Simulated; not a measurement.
Species: Db III. Configuration: [Rn] 5f14 6d2 7s1. All-electron calculation, Dirac Kohn-Sham, BLYP, spin-unpolarised, spherical densities, finite nucleus; open shells are shared between the two j in proportion to 2j + 1; Fermi nuclear charge, rms radius 5.96 fm (estimated from 0.836 A^(1/3) + 0.57 fm). Program: a radial shooting solver on a logarithmic mesh with Libxc functionals.

Spin-orbit splittings of the eigenvalues, e(l+1/2) - e(l-1/2), with zeta = 2 splitting/(2l+1) and mean radii in bohr:

| shell | occ. | splitting (eV) | zeta (eV) | <r> j=l-1/2 | <r> j=l+1/2 |
|---|---|---|---|---|---|
| 2p | 6 | 7573 | 5049 | 0.03592 | 0.04809 |
| 3p | 6 | 1804 | 1202 | 0.1111 | 0.1328 |
| 3d | 10 | 332.0 | 132.8 | 0.1136 | 0.1197 |
| 4p | 6 | 500.2 | 333.5 | 0.2531 | 0.2937 |
| 4d | 10 | 85.91 | 34.37 | 0.2862 | 0.2974 |
| 4f | 14 | 24.53 | 7.010 | 0.2781 | 0.2835 |
| 5p | 6 | 135.4 | 90.24 | 0.5283 | 0.6119 |
| 5d | 10 | 19.72 | 7.887 | 0.6598 | 0.6871 |
| 5f | 14 | 3.340 | 0.9543 | 0.8870 | 0.9132 |
| 6p | 6 | 22.83 | 15.22 | 1.218 | 1.478 |
| 6d | 2 | 1.482 | 0.5926 | 2.102 | 2.232 |

Timing: the calculation behind this took 0.24 s (wall time) on one thread (processor not recorded).
